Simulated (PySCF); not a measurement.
**How methods differ on the ionisation energy of At**

At [Xe] 4f14 5d10 6s2 6p5 (2P) → At⁺ [Xe] 4f14 5d10 6s2 6p4 (3P), as a difference of total energies. Calculation: PySCF 2.14, in x2c-TZVPPall (11s7p6d3f, 83 functions); scalar relativity by spin-free X2C-1e. Correlated levels: valence and next inner shell: [Kr] 4d10 4f14 frozen. The calculations carry no spin-orbit coupling.

```csv
method,ionisation energy (eV)
UHF,8.989
MP2 (valence and next inner shell),9.810
SCS-MP2 (valence and next inner shell),9.755
CCSD (valence and next inner shell),9.748
CCSD(T) (valence and next inner shell),9.795
```

How much does correlation contribute at CCSD(T) (valence and next inner shell)?

9.795 − (8.989) = 0.806 eV, measured against UHF.

Spin-orbit coupling is strong in these open shells (close to jj coupling). The scalar numbers leave it out and a first-order estimate fails, so it can dominate the gap to the real levels.

Errors of the correlated levels include the incompleteness of this basis and the frozen core.

For comparison: 9.318 eV (measured; NIST Atomic Spectra Database, ionization energies).
